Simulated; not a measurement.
Effect of the nuclear size on the thorium ion Th2+, [Rn] 5f1 6d1. Method: Dirac Kohn-Sham, relativistic LDA (MacDonald-Vosko exchange, VWN5 correlation), spin-unpolarised, spherical densities, finite nucleus; open shells fill j = l - 1/2 first; Fermi nuclear charge, rms radius 5.7848 fm; computed with a radial shooting solver on a logarithmic mesh with Libxc functionals. The rms radius is varied about that value; shifts are against it.

rms radius (fm) = 4.7956: total energy shift (eV) -94.0; density at nucleus (e/bohr^3) 5.669e+06; 1s1/2 shift (meV) -36400; 2s1/2 shift (meV) -6000; 6s1/2 shift (meV) -17.8; 6p1/2 shift (meV) -0.169; 7s1/2 (empty) shift (meV) -3.18; 5f5/2 shift (meV) 1.69; 7p1/2 (empty) shift (meV) -0.182
rms radius (fm) = 5.2063: total energy shift (eV) -56.0; density at nucleus (e/bohr^3) 5.424e+06; 1s1/2 shift (meV) -21700; 2s1/2 shift (meV) -3570; 6s1/2 shift (meV) -10.6; 6p1/2 shift (meV) -0.102; 7s1/2 (empty) shift (meV) -1.89; 5f5/2 shift (meV) 1.00; 7p1/2 (empty) shift (meV) -0.108
rms radius (fm) = 5.7848: total energy shift (eV) 0; density at nucleus (e/bohr^3) 5.126e+06; 1s1/2 shift (meV) 0.000; 2s1/2 shift (meV) 0.000; 6s1/2 shift (meV) 0.000; 6p1/2 shift (meV) 0.000; 7s1/2 (empty) shift (meV) 0.000; 5f5/2 shift (meV) 0.000; 7p1/2 (empty) shift (meV) 0.000
rms radius (fm) = 6.2071: total energy shift (eV) 42.6; density at nucleus (e/bohr^3) 4.936e+06; 1s1/2 shift (meV) 16500; 2s1/2 shift (meV) 2720; 6s1/2 shift (meV) 8.04; 6p1/2 shift (meV) 0.079; 7s1/2 (empty) shift (meV) 1.44; 5f5/2 shift (meV) -0.764; 7p1/2 (empty) shift (meV) 0.083
rms radius (fm) = 6.8434: total energy shift (eV) 109; density at nucleus (e/bohr^3) 4.683e+06; 1s1/2 shift (meV) 42300; 2s1/2 shift (meV) 6970; 6s1/2 shift (meV) 20.6; 6p1/2 shift (meV) 0.205; 7s1/2 (empty) shift (meV) 3.69; 5f5/2 shift (meV) -1.96; 7p1/2 (empty) shift (meV) 0.213

Slopes of the eigenvalues against <r^2> in GHz/fm^2, as finite differences over the two radii next to the reference (eigenvalue slopes, not the field-shift constants of lines): 1s1/2 808000, 2s1/2 133000, 6s1/2 394, 6p1/2 3.82, 7s1/2 (empty) 70.4, 5f5/2 -37.4, 7p1/2 (empty) 4.05.

Cost: 5 timed runs behind this needed 0.28 s of wall time each, on one thread (processor not recorded).
